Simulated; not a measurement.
Input file:

```yaml
crystal:
  periodic: [false, false, false]
  atoms:
    - { symbol: Ge, position_ang: [-0.049743, 0.136212, -0.008292] }
    - { symbol: H, position_ang: [0.112603, 0.124136, 1.536145] }
    - { symbol: H, position_ang: [1.301853, 0.228908, -0.742759] }
    - { symbol: H, position_ang: [-1.02055, 1.284365, -0.430009] }
    - { symbol: O, position_ang: [-0.830253, -1.44452, -0.505843] }
    - { symbol: H, position_ang: [-1.804578, -1.386395, -0.476296] }
    - { symbol: O, position_ang: [1.119476, -2.262572, 1.296986] }
    - { symbol: H, position_ang: [0.336435, -2.44988, 0.727319] }
    - { symbol: H, position_ang: [0.739658, -1.593952, 1.92385] }
basis:
  gaussian: { orbitals: def2-SVP }
hamiltonian:
  xc: blyp
  dispersion: d4
relax:
  f_tol: 0.03
  max_steps: 50
```

Run as:

```bash
$ dft run input.yaml --threads 2 --pin off --max-ram 3072MiB --backend cpu --events-out ev --progress --plain --runs-dir out
```

Hardware: 2 threads of Arm Neoverse V1 (shared host).

Question: Roughly how long does this run take, and how much memory?

Answer: 19 s, with a peak of 0.13 GiB, for 12 ionic steps.
